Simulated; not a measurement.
cis-Ni(CN)2(CO)2 (NiC₄N₂O₂). Charge 0, multiplicity 1. Geometry PBE0-D4/def2-SVP, basis def2-TZVP.

| run | HOMO (eV) | LUMO (eV) |
| --- | --- | --- |
| A | -8.07 | -4.97 |
| B | -11.94 | -1.61 |
| C | -7.78 | -4.67 |
| D | -7.67 | -4.55 |
| E | -8.04 | -4.62 |
| F | -9.11 | -3.87 |

LC-ωPBE has ω = 0.4 bohr⁻¹.

Problem. The runs used LC-ωPBE, LDA (SPW92), PBE, PBE0, r2SCAN, revPBE. Estimate which is which.

Solution. A LDA (SPW92) (0 % exact exchange); B LC-ωPBE (range-separated); C PBE (0 % exact exchange); D revPBE (0 % exact exchange); E r2SCAN (0 % exact exchange); F PBE0 (25 % exact exchange). Exact exchange lowers occupied and raises empty levels; among semilocal functionals meta-GGAs tend to open the gap a little, and such runs are hard to tell apart. The gap grows from 3.10 eV (LDA (SPW92)) to 10.33 eV (LC-ωPBE).

Run times: 6 timed runs behind this (inputs of 9 atoms) took 3.2 to 18 s of wall time each (median 8 s), on 4 threads of Arm Neoverse N1. The hosts were shared, and the program was a development build.
